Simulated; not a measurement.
Bk+, 96 electrons, occupied as [Rn] 5f9 7p1 (not the ground configuration). Calculated with a radial shooting solver on a logarithmic mesh with Libxc functionals: Dirac Kohn-Sham, PBEsol, spin-unpolarised, spherical densities, point nucleus; open shells fill j = l - 1/2 first.

Radial electron density D(r) = 4 pi r^2 rho(r):

r (bohr),D(r) (e/bohr)
0.0005166,13.58
0.0006111,16.90
0.0007171,20.74
0.0008483,25.62
0.0009955,31.20
0.001178,38.16
0.001382,45.94
0.001635,55.42
0.001918,65.70
0.002269,77.74
0.002684,90.86
0.00315,104.0
0.003727,117.8
0.004373,130.3
0.005173,141.7
0.006071,149.9
0.007181,154.7
0.008427,155.2
0.009969,151.6
0.01179,145.1
0.01384,138.6
0.01637,135.0
0.01921,137.5
0.02273,148.0
0.02667,163.6
0.03155,180.4
0.03702,189.7
0.04379,186.9
0.0518,172.9
0.06079,158.6
0.07191,155.2
0.08439,166.9
0.09983,183.6
0.1172,184.9
0.1386,162.3
0.1626,132.8
0.1924,119.1
0.2276,128.9
0.2671,138.2
0.3159,123.9
0.3707,91.41
0.4386,61.17
0.5146,48.96
0.6088,46.34
0.7144,42.11
0.8451,33.30
0.9997,24.41
1.173,18.31
1.388,13.58
1.629,9.572
1.927,5.830
2.261,3.160
2.674,1.489
3.138,0.7444
3.713,0.4434
4.392,0.3161
5.154,0.2177
6.097,0.1188
7.154,0.05162
8.463,0.01585
9.932,0.003641
11.75,0.0005080

D(r) has 4 maxima, at r = 0.00790, 0.0388, 0.109, 0.267 bohr, and minima at 0.0168, 0.0685, 0.192 bohr, inside which lie 2.11, 10.83, 30.25 electrons.

Time and hardware: the run behind this took 0.19 s of wall time on one thread (processor not recorded).
